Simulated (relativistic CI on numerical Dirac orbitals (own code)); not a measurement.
Slater and spin-orbit integrals, Sg LXXXVII

Calculated at this level of theory: Dirac-Coulomb-Breit CI, separate exchange-only KLI orbitals for each configuration, a model potential for QED, unscaled Slater integrals (own radial code, finite nucleus).

Slater integrals F^k, G^k are unscaled and averaged over j, outside the closed core [Ne]; ζ comes from projecting the Hamiltonian with its Breit term on Σ l·s of the shell.

- 3s2 3p6 3d2: F^2(3d,3d) = 951270, F^4(3d,3d) = 614850, ζ(3d) = 1.2961e+06 cm⁻¹; <r>(3d) = 0.1074, <r^2>(3d) = 0.01335 (bohr units).
- 3s2 3p5 3d3: ζ(3p) = 1.1355e+07, F^2(3d,3d) = 950700, F^4(3d,3d) = 614470, F^2(3p,3d) = 827560, G^1(3p,3d) = 876830, G^3(3p,3d) = 583630, ζ(3d) = 1.2903e+06 cm⁻¹; <r>(3p) = 0.1168, <r^2>(3p) = 0.01601, <r>(3d) = 0.1075, <r^2>(3d) = 0.01336 (bohr units).
- 3s 3p6 3d3: F^2(3d,3d) = 950630, F^4(3d,3d) = 614420, G^2(3s,3d) = 737570, ζ(3d) = 1.2951e+06 cm⁻¹; <r>(3s) = 0.1127, <r^2>(3s) = 0.01468, <r>(3d) = 0.1075, <r^2>(3d) = 0.01337 (bohr units).

Problem. Give the Racah parameters of the d shell in 3s2 3p6 3d2.

Solution. B = F²/49 − 5F⁴/441 = 12443 cm⁻¹ and C = 35F⁴/441 = 48798 cm⁻¹.

Averages of the first 10 configurations, taken without configuration mixing, which lowers the lowest level and can move excited configurations by several eV; other configurations of the list can lie among them:

```
 Configuration  Parity  States  Average energy above the lowest level (eV)
   3s2 3p6 3d2    even      45                                       492.2
   3s2 3p5 3d3     odd     720                                      1896.6
    3s 3p6 3d3    even     240                                      3707.9
 3s2 3p6 3d 4s    even      20                                      4879.3
 3s2 3p6 3d 4p     odd      60                                      5581.6
 3s2 3p6 3d 4d    even     100                                      6148.1
3s2 3p5 3d2 4s     odd     540                                      6269.3
 3s2 3p6 3d 4f     odd     140                                      6418.3
3s2 3p5 3d2 4p    even    1620                                      6972.2
   3s2 3p6 4s2    even       1                                      9325.3
```

The run behind this took 0.72 s of wall time on one thread of Intel Xeon 6975P-C (Granite Rapids). The host was shared, so the time is rough.
